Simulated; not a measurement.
Kinetic energies: the exact non-interacting value of the Kohn-Sham orbitals and orbital-free approximations, in hartree. Species: Fr4+ [Hg] 6p3; Fr [Rn] 7s1. All-electron calculation, non-relativistic Kohn-Sham, PBE, spin-polarised, spherical densities, point nucleus. Program: a radial shooting solver on a logarithmic mesh with Libxc functionals. Every spin shell is full or empty, so the densities are truly spherical. Functionals are evaluated on that one density, not self-consistently.

| functional | Fr4+ | Fr |
|---|---|---|
| exact | 22471.4 | 22474.8 |
| Thomas-Fermi | 21465 | 21469 |
| TF + vW/9 | 22325 | 22328 |
| TF + vW/5 | 23012 | 23015 |
| APBEK | 22485 | 22489 |
| revAPBEK | 22515 | 22518 |
| Perdew 92 | 22326 | 22330 |
| Thakkar | 22295 | 22298 |
| DePristo-Kress | 22430 | 22433 |

Time and hardware: of two timed runs behind this, the shorter took 0.22 s of wall time and the longer 0.23 s, on one thread (processor not recorded).
